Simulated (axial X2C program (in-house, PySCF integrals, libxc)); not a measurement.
## Spin–orbit effects down a group: molecules with N (ions), CCSD(T)

Calculated with an axial X2C code built on PySCF integrals, spin-free (one-electron X2C) or two-component (2c: spin–orbit coupling with atomic mean-field Coulomb and Gaunt terms, which also bring small scalar terms), in Dyall basis sets with cores contracted in-house; open shells are unrestricted.

Basis sets: Fr dyall-cv3z, Li dyall-cv3z, N dyall-av3z, Na dyall-cv3z, Rb dyall-cv3z. Frozen shells (counts by l): LiN⁺ N 1s, Li 1s, 5 electrons correlated; NaN⁺ Na 1s, N 1s, 13 electrons correlated; RbN⁺ Rb 3s2p1d, N 1s, 13 electrons correlated; FrN⁺ Fr 5s4p3d1f, N 1s, 13 electrons correlated. Coupled cluster in natural virtuals with an MP2 remainder. Where the outer core of a metal is frozen, bonds come out longer and ionisation energies lower. Frozen cores can differ along the series, which adds to the trend.

```csv
molecule,spin-free state,Re (Å),ωe (cm⁻¹),De (eV),2c state,Re 2c (Å),ωe 2c (cm⁻¹),De 2c (eV)
LiN⁺,"M_S = 3/2, Λ = 0",2.263,253.8,0.21,Ω = 3/2,2.263,253.7,0.21
NaN⁺,"M_S = 3/2, Λ = 0",2.656,139.5,0.11,Ω = 3/2,2.656,139.4,0.11
RbN⁺,"M_S = 3/2, Λ = 0",3.294,78.2,0.06,Ω = 3/2,3.300,76.5,0.06
FrN⁺,"M_S = 3/2, Λ = 0",3.607,64.8,0.04,Ω = 3/2,3.609,64.4,0.04
```

Fragments in 2c: N + Li+, Na+ + N, Rb+ + N, Fr+ + N. Each entry is the lowest single determinant of a limited PBE0 search at one distance. De goes to single-determinant-based atoms at the same level (for ions the charge split of lowest energy) and is withheld (n/a) where an atom does not fit its ground term or J level. Main or longest-lived isotopes. One determinant is a doubtful description, or other states lie close, for LiN⁺, NaN⁺, RbN⁺, FrN⁺; these need not be ground states, and all values refer to the states named. With several unpaired electrons the Ω given is that of one determinant, not necessarily of the lowest component.

Run times: 8 timed runs behind this (inputs of 2 atoms) needed 2.4 to 40 s of wall time each (median 28 s), on one thread of Arm Neoverse V1 or Arm Neoverse V2. The hosts were shared with other jobs.
